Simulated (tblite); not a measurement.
Method: GFN2-xTB as coded in tblite; computed harmonic values from a numerical Hessian at the method's own geometry, unscaled. Against measured fundamentals such values can be off by several per cent, at times by over 20. Modes of hydrogen on phosphorus and silicon can be 10 to 20 % off. One conformer each. Thermal functions are those of the rigid rotor and harmonic oscillator, without mixing of conformers.

Problem. Order these by their ideal-gas entropy at 500 K and 1 bar, highest first (cal/(mol K)).
A. `C[C@@H]1CCP(C)C[C@@H]1F`
B. `[SiH2-]N[SiH3]`
C. `C=C1[SiH2]O[SiH2][Si@]1(C)Cl`
D. `c1c2c(cccc2)cc(c1Cl)F`
E. `COC/P=P/CCP`
F. `C[P@@H](=O)c1ccncc1`

Solution. C (138.6), E (134.8), A (124.9), D (120.8), F (117.3), B (88.1).

```tsv
SMILES	atoms	mass (u)	symmetry number	modes under 300 cm⁻¹	ZPE (kcal/mol)	S translation (cal/(mol K))	S rotation	S vibration	S	Cp
C=C1[SiH2]O[SiH2][Si@]1(C)Cl	17	179.96	1	9	67.8	44.1	32.0	62.6	138.6	61.2
COC/P=P/CCP	19	168.00	1	10	89.7	43.9	31.8	59.1	134.8	59.3
C[C@@H]1CCP(C)C[C@@H]1F	23	148.08	1	8	123.1	43.5	30.9	50.5	124.9	65.0
Fc1cc2ccccc2cc1Cl	18	180.01	1	6	78.6	44.1	32.5	44.2	120.8	59.0
C[P@@H](=O)c1ccncc1	17	141.03	1	5	79.1	43.3	30.9	43.1	117.3	53.1
[SiH2-]N[SiH3]	9	76.00	1	3	32.3	41.5	26.1	20.5	88.1	31.1
```

Entropies and Cp are for 500 K and 1 bar.

Run times: 3 of the runs behind this (GFN2-xTB harmonic vibrations; inputs of 17 to 23 atoms) took 0.73 to 1.9 s of wall time each, on one thread of various Arm Neoverse and Intel Xeon processors. The hosts were shared with other jobs, which can slow a run.
